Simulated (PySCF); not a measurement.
C2H7NSi2Te.
Geometry (PBE0-D3(BJ)/def2-SVP, Å), atoms numbered from 1 in this order:
```xyz
13
C2H7NSi2Te angstrom
C      1.9334    2.4279   -0.4692
C      1.5450    1.2766   -0.5552
Si     0.8995   -0.4365   -0.6571
Te     1.0126   -1.5930    1.5661
Si    -1.4248   -0.4503   -0.9806
N     -2.0580   -0.4079    0.6403
H      2.2819    3.4424   -0.3894
H      1.6852   -1.1735   -1.6902
H      2.6810   -1.6652    1.5165
H     -1.8522    0.6539   -1.9031
H     -1.8541   -1.7477   -1.5845
H     -1.8345    0.3851    1.2336
H     -3.0040   -0.7290    0.8172
```

Computed with PBE0-D3(BJ)/def2-SVP geometry optimisation, gas phase, def2 core potentials past Kr (PySCF).

Problem. Which atoms are bound to Te4, and at what distances?

Solution. 2 atoms: H9 1.671 Å, Si3 2.509 Å. The nearest atom not counted as bound is H8, at 3.35 Å.

Problem. What is the shape at Te4?

Solution. Bent: angle 92.2°.

Problem. What are the other bond lengths?

Solution. C1≡C2 1.218 Å; C2–Si3 1.833 Å; Si3–Si5 2.347 Å; Si5–N6 1.741 Å; C1–H7 1.076 Å; Si3–H8 1.493 Å; Si5–H10 1.501 Å; Si5–H11 1.494 Å; N6–H12, N6–H13 1.015 Å.

Problem. Give some angles away from the centre.

Solution. C1–C2–Si3 177.8°, C2–Si3–Te4 111.4°, C2–Si3–Si5 111.2°, Te4–Si3–Si5 99.4°, Si3–Si5–N6 103.4°.

Problem. What are the rotational constants (commonest isotopes, rigid rotor)?

Solution. A = 1380, B = 876.3, C = 613.6 MHz: an asymmetric top.

Point group: C1 (no symmetry element, even within 0.4 Å). Charge 0, singlet. No frequency check.

One conformer stands for the species.

Run time: the PBE0-D3(BJ)/def2-SVP geometry optimisation behind this (13 atoms in its input) took 2.8 min of wall time on one thread of AMD EPYC 7B13, with a peak memory of 0.56 GiB. The host was shared with other jobs, which can slow a run.
